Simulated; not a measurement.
Reactions of `C[SiH2]NCO`.

Program: an electronic-structure code. Geometries: PBE0-D4/def2-TZVP. ΔE: electronic, gas phase. CBS: MP2 limit from def2 TZ/QZ plus the TZ coupled-cluster correction, frozen cores. This one scheme is used for every species, atoms too. DFT in def2-TZVPP. No spin–orbit coupling; open shells (•) take unrestricted orbitals. Spin–orbit coupling would lower the free atoms: a little for C, O, Si. def2 core potentials past Kr. For In outer-core shells are correlated without core-valence functions, so the limit isn't a true one: a few kJ/mol of doubt a bond, and 10 to 20 or more in all where bonds break to atoms. Each species was taken in one conformer, which may not be the lowest.

| reaction | CCSD(T)/CBS(def2) (eV) |
| --- | --- |
| `C[SiH2]NCO` → `CNCO` + `[SiH2]` | 3.72 |
| `C[SiH2]NCO` → 2 C• + 9 H• + N• + O• + Si• | 52.66 |
| `C[SiH2]NCO` + `CC(N)O` → `CNC(C)O` + `OCN[SiH3]` | 0.84 |
| `C[SiH2]NCO` + `[OH][In]([OH])[OH]` → `C[O][In]([OH])[OH]` + `OCN[SiH3]` | 1.16 |
| `C[SiH2]NCO` + H–F → `C[SiH2]NCF` + H₂O | ? |

**Question.** Fill in the missing values. (An estimate is asked.)

**Answer.** The calculation gave: `C[SiH2]NCO` + H–F → `C[SiH2]NCF` + H₂O: -0.11 eV.

Largest T1 diagnostic: 0.017, for `[OH][In]([OH])[OH]`.

Wall-clock times of runs on species here: CCSD(T)/def2-TZVPP single point (11 runs), 0.25 s to 6.4 min each. They ran on 2 to 4 threads of various AMD EPYC, Arm Neoverse and Intel Xeon processors (where recorded), plus one NVIDIA H100 GPU for 2 of the runs. Some shared hosts and GPUs; development build.
